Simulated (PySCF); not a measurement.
Several orderings of computed values.

All species are isolated and taken at one optimised geometry, non-relativistic unless stated; the electronic structure was computed with PySCF and density fitting.

Dipoles, sizes and rotational constants follow the conformer. The torsions of the flexible species, by atom-mapped SMILES:
- `[CH3:1][CH2:2][CH2:3][P:4]1[CH:5]=[C:6]1[CH2:7][CH3:8]`: C1–C2–C3–P4 -63°, C2–C3–P4–C5 113°, C5–C6–C7–C8 -10°
- `[CH2:1]=[C:2]([CH3:3])/[P:4]=[P:5]\[C:6]([CH3:7])([CH3:8])[CH3:9]`: C1–C2–P4–P5 -86°, P4–P5–C6–C7 73°
- `[CH2:1]=[C:2]([CH3:3])/[P:4]=[P:5]/[C@@H:6]([CH3:7])[CH2:8][CH3:9]`: C1–C2–P4–P5 -179°, P4–P5–C6–C7 142°, P5–C6–C8–C9 174°
- `[CH:1]#[C:2][P:3]([CH2:4][CH3:5])[CH:6]([CH3:7])[CH3:8]`: C2–P3–C4–C5 68°, C2–P3–C6–C7 -68°
- `[CH3:1][Si@@:2]([SiH3:3])([PH2:4])[O:5][SiH2:6][OH:7]`: C1–Si2–O5–Si6 -143°, Si2–O5–Si6–O7 17°, H–P4–Si2–C1 -164°, H–P4–Si2–C1 -71°, H–O7–Si6–O5 50°
- `[CH:1]#[C:2][CH2:3][NH:4][SiH2:5][SiH2:6][C:7]([F:8])([F:9])[F:10]`: C2–C3–N4–Si5 153°, C3–N4–Si5–Si6 -171°, N4–Si5–Si6–C7 -170°, Si5–Si6–C7–F8 61°
- `[CH2:1]=[CH:2][CH2:3][P:4]([CH3:5])[CH:6]1[CH2:7][CH2:8]1`: C1–C2–C3–P4 111°, C2–C3–P4–C5 -73°, C3–P4–C6–C7 -94°

The conformers of `C=[P@]12CC[C@H](CC1)C2` and `CCC1=C(C)CPC1` aren't listed.

Problem. Rank by HOMO–LUMO gap, lowest first (PBE0/pcSseg-1 at GFN2-xTB geometries).
A. `CCC1=C(C)CPC1`
B. `[C@H]12CC[P@@](CC1)(=C)C2`
C. `C=C(C)/P=P\C(C)(C)C`
D. `C#CP(CC)C(C)C`
E. `CCCP1C=C1CC`
F. `C=C(C)/P=P/[C@@H](C)CC`
G. `C#Cc1ncon1`

Solution. F (4.26 eV), C (4.42 eV), B (6.09 eV), E (6.35 eV), G (6.62 eV), D (6.84 eV), A (6.99 eV).

Problem. Rank by HOMO energy, lowest first (PBE0/pcSseg-1 at GFN2-xTB geometries).
A. `C#CP(CC)C(C)C`
B. `CCCP1C=C1CC`
C. `C=[P@]12CC[C@H](CC1)C2`
D. `CCC1=C(C)CPC1`
E. `[SiH2](O[Si@](C)([SiH3])P)O`

Solution. E (-7.37 eV), A (-6.69 eV), D (-6.47 eV), B (-6.28 eV), C (-5.19 eV).

Problem. Rank by dipole moment, lowest first (PBE0/pcSseg-1 at GFN2-xTB geometries).
A. `CCCP1C=C1CC`
B. `C#CC1=NOC=N1`
C. `C=C(C)/P=P\C(C)(C)C`
D. `C(#C)CN[SiH2][SiH2]C(F)(F)F`
E. `C#CP(CC)C(C)C`
F. `C=C(C)/P=P/[C@@H](C)CC`

Solution. F (0.17 D), B (1.11 D), E (1.37 D), A (1.83 D), C (2.93 D), D (3.39 D).

Problem. Rank by smallest rotational constant, highest first (GFN2-xTB).
A. `C#CC1=NOC=N1`
B. `C#CCN[SiH2][SiH2]C(F)(F)F`
C. `C=C(C)/P=P\C(C)(C)C`
D. `C=CCP(C)C1CC1`
E. `C#CP(CC)C(C)C`

Solution. A (1.718 GHz), E (0.909 GHz), D (0.808 GHz), C (0.723 GHz), B (0.309 GHz).

Run times: 10 timed runs behind this (PBE0/pcSseg-1 NMR shielding; inputs of 9 to 23 atoms) took 6.9 s to 1.8 min of wall time each (median 67 s), on one thread of various AMD EPYC, Arm Neoverse and Intel Xeon processors (where recorded). Some hosts were shared, so the times are rough.
